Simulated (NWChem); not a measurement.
```json
[
 {"": "A", "SMILES": "[SiH3]I", "formula": "SiH3I", "geometry optimised at": "PBE0/def2-SVP"},
 {"": "B", "SMILES": "[Cl][Zr]([Cl])([OH])[OH]", "formula": "ZrH2O2Cl2", "geometry optimised at": "PBE0/def2-SVP"},
 {"": "C", "SMILES": "[NH2][Ta]([NH2])(=[O])[F]", "formula": "TaN2H4OF", "geometry optimised at": "PBE0/def2-SVP"},
 {"": "D", "SMILES": "PB(P)O", "formula": "BP2H5O", "geometry optimised at": "PBE-D3(BJ)/def2-SVP"}
]
```

### Question
Rank by dipole moment, lowest first, as NWChem gives it at CAM-B3LYP/def2-SVP; def2 core potentials past Kr. Flexible species stand in one conformer each, which need not be the lowest.

### Answer
A (1.34 D), D (1.76 D), B (4.07 D), C (4.45 D)
